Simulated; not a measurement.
Question: Charge is removed step by step from the 3p level of the arsenic ion As3+, starting from [Ar] 3d10 4s2. All-electron calculation, scalar-relativistic Kohn-Sham, r2SCAN, spin-unpolarised, spherical densities, finite nucleus; meta-GGA in the generalised Kohn-Sham scheme; Fermi nuclear charge, rms radius 4.0968 fm. Program: a radial shooting solver on a logarithmic mesh with Libxc functionals. At the starting occupation the eigenvalue is -171.78 eV. Estimate the energy to remove one whole electron from this level, the eigenvalue at the end, and how far E(n) bends from a straight line.

Answer: Delta-SCF 185.49 eV; final eigenvalue -199.61 eV; the deviation from the straight line is -3.479 eV at 0.5 electron removed, the largest on the grid computed. Slater's transition state (half an electron removed) gives 185.47 eV. Integrating minus the eigenvalue over the occupation (Janak's theorem) gives 185.55 eV. In this scalar-relativistic scheme the density is built from large components alone, so the theorem holds only approximately. The mean slope of the eigenvalue, de/dn, is 27.8 eV per electron.

Cost: 5 timed runs behind this needed 0.06 to 0.07 s of wall time each (median 0.06 s), on one thread (processor not recorded).
